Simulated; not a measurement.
Reactions of dichlorosilane (DCS).

Gas-phase electronic energies from the program, PBE0-D4/def2-TZVP geometries. CCSD(T)/CBS is the MP2 limit (def2-TZVPP, def2-QZVPP) plus CCSD(T) − MP2 in def2-TZVPP, frozen cores. This one scheme is used for every species. Functionals use def2-TZVPP. For Ge outer-core shells are correlated without core-valence functions, which leaves a few kJ/mol of doubt a bond. Scalar relativity is left out up to krypton. One conformer a species, not always the lowest.

```
                                                                       reaction  HF/CBS(def2) (eV)  ωB97M-V (eV)  PBE-D4 (eV)  r2SCAN-D4 (eV)
                  dichlorosilane + `B[NH][GeH3]` → `Cl[SiH2][NH][GeH3]` + `BCl`               0.71          0.77         0.80            0.78
                         dichlorosilane + `N[SiH2]N` → `N[SiH2]N[SiH2]Cl` + HCl               0.28          0.24         0.26            0.27
                 dichlorosilane + `O[SiH](Cl)Cl` → `Cl[SiH2]O[SiH](Cl)Cl` + HCl              -0.28         -0.17        -0.08           -0.15
                                               dichlorosilane → `Cl[Si]Cl` + H₂               1.91          1.60         1.52            1.77
                                dichlorosilane + `FCSS` → `SS[SiH2]Cl` + `FCCl`               0.72          0.66         0.59            0.66
dichlorosilane + `O[SiH](O)S[SiH](O)Cl` → `O[SiH](O)S[SiH2]Cl` + `O[SiH](Cl)Cl`              -0.05         -0.02        -0.02           -0.02
                                   dichlorosilane + `CCN` → `CCN[SiH2]Cl` + HCl               0.35          0.29         0.31            0.32
                        dichlorosilane + `BNC(C)=O` → `CC(=O)N[SiH2]Cl` + `BCl`               0.62          0.57         0.57            0.56
        dichlorosilane + `O[SiH](O)[NH][GeH3]` → `O[SiH](O)N[SiH](Cl)Cl` + GeH₄              -0.64         -0.76        -0.74           -0.78
       dichlorosilane + `O[SiH](O)[CH2][GeH3]` → `O[SiH](O)C[SiH](Cl)Cl` + GeH₄              -0.29         -0.43        -0.44           -0.44
```

Q: Give the CCSD(T)/CBS values in the same order. (An estimate is asked.)

A: The calculation gave: 0.74, 0.22, -0.21, 1.71, 0.64, -0.02, 0.28, 0.56, -0.71, -0.36 eV.

Largest T1 diagnostic: 0.015, for `BNC(C)=O`.

Wall times of runs on species here (2 to 13 atoms): PBE-D4/def2-TZVPP single point (25 runs), 0.1 to 14 s each on 2 to 4 threads, plus one NVIDIA H100 GPU for 7 of the runs; B97M-V/def2-TZVPP single point (17 runs), 0.15 to 25 s each on 2 to 4 threads, plus one NVIDIA H100 GPU for one of the runs; CCSD(T)/def2-TZVPP single point (25 runs), 0.1 s to 4.6 min each on 2 to 4 threads, plus one NVIDIA H100 GPU for 10 of the runs; PBE0-D4/def2-TZVP vibrational analysis (15 runs), 0.15 s to 3 min each on 2 to 4 threads, plus one NVIDIA H100 GPU for one of the runs. They ran on various AMD EPYC, Arm Neoverse and Intel Xeon processors (where recorded). Some hosts and some GPUs were shared with other jobs. The program was a development build.
